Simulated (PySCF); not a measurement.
Isomers of C4H11NSi, one conformer each; single-point electronic energies without zero-point terms and without any empirical dispersion term.

All values: PBE0/pcSseg-1 (PySCF, non-relativistic), each on one gas-phase PBE0-D3(BJ)/def2-SVP geometry that isn't relaxed in the solvent. The solvent is an IEF-PCM continuum (van der Waals radii × 1.2). Specific hydrogen bonds and non-electrostatic terms are outside this model.

```tsv
isomer	relative energy, gas (kJ/mol)	dipole (D)
`C[C@H]1CC[SiH2]N1`	0.0	0.96
`CN1CCC[SiH2]1`	33.2	0.77
`CN[C@@H]1CC[SiH2]1`	164.2	1.09
```

How do the relative energies look in chloroform (ε = 4.711)?

```json
{"isomer": "`C[C@H]1CC[SiH2]N1`", "relative energy, solvent (kJ/mol)": "0.0", "E(solvent) − E(gas) (kJ/mol)": "-6.1", "dipole in solvent (D)": "1.18"}
{"isomer": "`CN1CCC[SiH2]1`", "relative energy, solvent (kJ/mol)": "35.6", "E(solvent) − E(gas) (kJ/mol)": "-3.7", "dipole in solvent (D)": "0.95"}
{"isomer": "`CN[C@@H]1CC[SiH2]1`", "relative energy, solvent (kJ/mol)": "163.3", "E(solvent) − E(gas) (kJ/mol)": "-6.9", "dipole in solvent (D)": "1.36"}
```

The order is unchanged. Conformers: `[CH3:1][C@H:2]1[CH2:3][CH2:4][SiH2:5][NH:6]1` with C1–C2–C3–C4 163°, C2–C3–C4–Si5 -37°, C3–C4–Si5–N6 19°, C4–Si5–N6–C2 3°; `[CH3:1][N:2]1[CH2:3][CH2:4][CH2:5][SiH2:6]1` with C1–N2–C3–C4 -169°, N2–C3–C4–C5 -41°, C3–C4–C5–Si6 36°, C4–C5–Si6–N2 -19°; `[CH3:1][NH:2][C@@H:3]1[CH2:4][CH2:5][SiH2:6]1` with C1–N2–C3–C4 178°, N2–C3–C4–C5 -83°, C3–C4–C5–Si6 -25°, C4–C5–Si6–C3 20°, N2–C3–Si6–C5 90°. `CN[C@@H]1CC[SiH2]1` gains most from the continuum, and it has the largest gas-phase dipole. The gains span 3.2 kJ/mol, the gas-phase energies 164.2 kJ/mol.

Time and hardware: 6 timed runs behind this (PBE0/pcSseg-1 NMR shielding; inputs of 17 atoms) took 12 to 56 s of wall time each (median 34 s), on one thread of AMD EPYC 9R45 or Intel Xeon at 2.5 GHz (where recorded). Some hosts were shared, so the times are rough.
